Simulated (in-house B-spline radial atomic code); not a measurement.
**Ionising Am with different functionals**

Computed with an all-electron radial atomic-structure program (B-spline basis): four-component Dirac-Coulomb Hamiltonian, Fermi nucleus of rms radius 5.9048 fm, spin-restricted, spherical fractional occupations for the functionals, and exact exchange of hybrids averaged over the configuration. The ionisation energy is the difference of two self-consistent energies, [Rn] 5f7 7s2 → [Rn] 5f7 7s1, without Breit or QED terms; ε is the level of the shell that loses the electron (mean over j).

```
   method                    rung  ΔSCF (eV)  -ε(7s) (eV)
    B97-1           global hybrid          ?            ?
BHandHLYP           global hybrid       5.93         4.77
    HSE06  range-separated hybrid          ?            ?
CAM-B3LYP  range-separated hybrid       6.16         5.26
```

Task: What does B97-1 give?

Result: ΔSCF 6.17 eV, and -ε(7s) = 4.23 eV.

Task: What does HSE06 give?

Result: ΔSCF 6.23 eV, and -ε(7s) = 4.08 eV.

Task: Among the functionals, which spreads more, the ΔSCF values or the orbital energies?

Result: The orbital energies: ΔSCF values span about 0.29 eV and the orbital energies 1.17 eV; here energy differences depend much less on the functional than eigenvalues do.

Task: How do they compare with the NIST value?

Result: NIST lists 5.974 eV (measured, ground level to ground level). Errors run from -0.04 to +0.25 eV; BHandHLYP is closest (-0.04 eV), but part of that can be cancellation, since the calculations leave out Breit-QED terms, spin polarisation, the choice among j levels, multiplet and fine-structure energies.

Cost: 4 timed runs behind this took 6.8 to 36 s of wall time each, on one thread (processor not recorded).
